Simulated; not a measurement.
All-electron atom: Th III in [Rn] 5f1 6d1.

Calculated with a radial shooting solver on a logarithmic mesh with Libxc functionals: Dirac Kohn-Sham, PBE, spin-unpolarised, spherical densities, finite nucleus; open shells fill j = l - 1/2 first; Fermi nuclear charge, rms radius 5.7848 fm.

Energy parts (eV):
part                       energy
total                  -721685.92
kinetic                 872689.51
electron-nucleus      -1851300.48
Hartree                 269421.36
exchange-correlation    -12496.31

Orbitals (lengths in bohr, moments of r in powers of bohr; r(max) is where P^2 peaks):
orbital  occ.  eigenvalue (eV)      <r^2>    r(max)       <r^4>
1s1/2       2        -109672.8  0.0002787  0.008453   2.205e-07
2s1/2       2        -20323.42   0.004121   0.05021  0.00003025
2p1/2       2        -19601.50   0.002849   0.03601  0.00001738
2p3/2       4        -16168.88   0.004017   0.04469  0.00003171
3s1/2       2        -5098.552    0.02664    0.1415    0.001078
3p1/2       2        -4766.505    0.02397    0.1312   0.0009164
3p3/2       4        -3980.349    0.03013    0.1484    0.001421
3d3/2       4        -3443.498    0.02268    0.1144   0.0009055
3d5/2       6        -3282.130    0.02432    0.1190    0.001028
4s1/2       2        -1287.497     0.1243    0.3156     0.02218
4p1/2       2        -1138.150     0.1243    0.3117     0.02270
4p3/2       4        -935.5692     0.1525    0.3455     0.03397
4d3/2       4        -694.6416     0.1530    0.3337     0.03627
4d5/2       6        -657.1606     0.1621    0.3436     0.04061
4f5/2       6        -341.1558     0.1589    0.2942     0.04572
4f7/2       8        -331.6023     0.1635    0.2986     0.04835
5s1/2       2        -289.5850     0.5459    0.6613      0.4190
5p1/2       2        -232.6603     0.5975    0.6822      0.5115
5p3/2       4        -186.3634     0.7344    0.7541      0.7738
5d3/2       4        -102.8734     0.9557    0.8225       1.391
5d5/2       6         -96.0959      1.017    0.8466       1.579
5f5/2       1         -13.7248      3.363     1.163       25.34
5f7/2       0         -13.1294      3.574     1.189       28.85
6s1/2       2         -55.4179      2.700     1.425       10.44
6p1/2       2         -39.3485      3.407     1.563       17.09
6p3/2       4         -31.8569      4.337     1.755       27.80
6d3/2       1         -13.9764      9.112     2.362       133.1
6d5/2       0         -13.3838      9.786     2.451       153.0

The highest occupied level is 5f5/2 at -13.725 eV. The electron density at the nucleus is 5.216e+06 e/bohr^3. Summed over all electrons, <r^2> = 62.63 bohr^2, which gives a Langevin (diamagnetic) susceptibility term of -49.6 x 10^-6 cm^3/mol. The density falls to 0.001 e/bohr^3 at r = 4.13 bohr.

Cost: the calculation behind this took 0.21 s of wall time on one thread (processor not recorded).
